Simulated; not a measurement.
`N/C=C\[SiH2]I` + H₂ → `C=C[SiH2]I` + NH₃  (hydrogenolysis of a C–N bond)

Gas-phase electronic energies from the program, PBE0-D4/def2-TZVP geometries. CCSD(T)/CBS adds triple-zeta CCSD(T) − MP2 to the extrapolated MP2 energy (def2 sets, frozen cores). This one scheme is used for every species. DFT in def2-TZVPP. B3LYP here is the variant with VWN-RPA as its local correlation; programs differ in this. def2 core potentials past Kr. For I outer-core shells are correlated without core-valence functions, which leaves a few kJ/mol of doubt a bond. One conformer a species, not always the lowest.

`N/C=C\[SiH2]I`:

Cartesian coordinates in Å:
```
N 0.488 1.671 0.064
C -0.251 0.961 -0.827
C -0.486 -0.367 -0.810
Si 0.146 -1.565 0.411
I -0.372 -0.855 2.733
H 0.682 1.266 0.967
H 0.409 2.671 0.053
H -0.654 1.568 -1.634
H -1.110 -0.755 -1.608
H -0.477 -2.896 0.223
H 1.625 -1.699 0.429
```

H₂:

Cartesian coordinates in Å:
```
H -0.139 -0.134 0.319
H 0.139 0.134 -0.319
```

`C=C[SiH2]I`:

Z-matrix (Å, degrees):
```
Si
C 1 1.849
I 1 2.450 2 110.0
H 1 1.483 2 112.2 3 117.9
H 1 1.483 2 109.6 3 -118.7
C 2 1.330 1 121.9 3 116.6
H 2 1.088 1 119.1 3 -63.3
H 6 1.086 2 122.1 1 179.7
H 6 1.086 2 121.8 1 -0.4
```

NH₃:

Cartesian coordinates in Å:
```
N -0.171 0.074 -0.211
H 0.344 0.867 0.151
H -0.683 -0.327 0.565
H 0.511 -0.614 -0.505
```

```csv
level,ΔE (kcal/mol),difference from CCSD(T)/CBS
PBE-D4,-5.8,6.0
r2SCAN-D4,-6.9,4.9
PBE0-D4,-7.7,4.1
B3LYP-D4,-8.4,3.4
ωB97X-V,-9.7,2.1
ωB97M-V,-9.9,1.9
B2PLYP,-11.0,0.8
PBE,-7.5,4.3
r2SCAN,-7.4,4.4
PBE0,-9.2,2.6
B3LYP,-11.1,0.7
HF/def2-TZVPP,-16.7,-4.9
MP2/def2-TZVPP,-10.2,1.6
SCS-MP2/def2-TZVPP,-12.0,-0.2
CCSD/def2-TZVPP,-13.6,-1.8
CCSD(T)/def2-TZVPP,-12.1,-0.3
HF/def2-QZVPP,-16.8,-5.0
MP2/def2-QZVPP,-10.1,1.7
SCS-MP2/def2-QZVPP,-12.0,-0.2
HF/CBS(def2),-16.8,-5.0
MP2/CBS(def2),-9.9,1.9
CCSD/CBS(def2),-13.3,-1.5
CCSD(T)/CBS,-11.8,0
```

Largest T1 diagnostic among the species: 0.011.

From PBE to PBE0 (25 % exact exchange), in def2-TZVPP and without D4, ΔE moves by −1.7 kcal/mol. The D4 term adds +2.7 kcal/mol with B3LYP and +1.5 kcal/mol with PBE0; it sums over pairs of atoms, weighted by their polarisabilities, and B3LYP, whose exchange is more repulsive, gets the larger term. In def2-TZVPP, CCSD(T) changes the Hartree–Fock value by +4.6 kcal/mol (the triples alone add +1.5 kcal/mol) and MP2 changes it by +6.5 kcal/mol.

CCSD(T)/CBS has its own doubt, a few kJ/mol and more with outer-core shells, so smaller differences from it don't rank the levels.

Wall-clock times of runs on species here (2 to 11 atoms): B97M-V/def2-TZVPP single point (3 runs), 0.15 to 9 s each; PBE-D4/def2-TZVPP single point (4 runs), 0.1 to 3.4 s each; r2SCAN-D4/def2-TZVPP single point (4 runs), 0.2 to 7 s each; wB97M-V/def2-TZVPP single point (4 runs), 0.15 to 17 s each; PBE0-D4/def2-TZVP relaxation (4 runs), 0.15 to 45 s each; CCSD(T)/def2-TZVPP single point (4 runs), 0.1 s to 7.1 min each. They ran on 2 to 4 threads of AMD EPYC 7R13 or Arm Neoverse V1 (where recorded). Some hosts were shared, so the times are rough. The program was a development build.
